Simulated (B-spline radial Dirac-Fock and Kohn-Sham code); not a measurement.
How the binding energies of U⁶¹⁺ add up

System: U⁶¹⁺, 1s2 2s2 2p6 3s2 3p6 3d10 4s2 4p1; nuclear rms radius 5.8571 fm (A = 238).

Level of theory: Dirac-Fock (average of configuration) total-energy differences with a finite nucleus, the Breit interaction including its frequency dependence, and self-energy and vacuum-polarisation corrections; a radial finite-basis atomic code. The model has no electron correlation. Energies are counted from the vacuum level.

All terms are in eV, carry their sign (relaxation lowers the binding energy) and add up to the binding energy; ⟨r⟩ is the mean radius of the orbital in the initial state.

```
subshell  −ε (Koopmans)  relaxation    Breit      QED  binding energy  ⟨r⟩ (bohr)
       K       120195.5      -60.46  -479.17  -256.29        119399.6       0.014
      L1        25619.1      -22.13   -60.73   -42.63         25493.6       0.056
      L2        24823.9      -27.20   -99.50    -3.42         24693.8       0.046
      L3        20975.0      -21.96   -53.70    -5.64         20893.7       0.056
      M1         9106.7       -4.01   -13.68   -10.46          9078.5       0.144
      M2         8754.0       -4.93   -22.12    -1.21          8725.8       0.136
      M3         7818.8       -3.70   -11.65    -1.65          7801.8       0.152
      M4         7288.1       -5.33   -10.36     0.64          7273.0       0.131
      M5         7097.0       -4.78    -7.18     0.17          7085.2       0.136
      N1         4447.6       -0.41    -4.75    -3.56          4438.9       0.287
    N2,3         4094.0       -0.37    -5.05    -0.53          4088.0       0.305
```

For the deepest level, K (1s), the Breit terms make up -0.401 % of the binding energy, QED -0.215 % and orbital relaxation -0.051 %.

Spin-orbit splittings: 2p 3800.1 eV, 3p 924.0 eV, 3d 187.8 eV.

Going to the tabulated ground configuration of the next ion removes an electron from N2,3 (4p), computed at 4088.0 eV. NIST lists 4299 ± 12 eV as the ionisation energy of this species (theoretical), +210.96 eV from the computed value. Where a p, d or f shell is open in either ion the computed value averages over both j values and all terms, while the table refers to the lowest levels; that difference holds spin-orbit splitting (largest in heavy or highly charged ions), term energies where several electrons share open shells, and correlation, and it can reach 10 % or more.
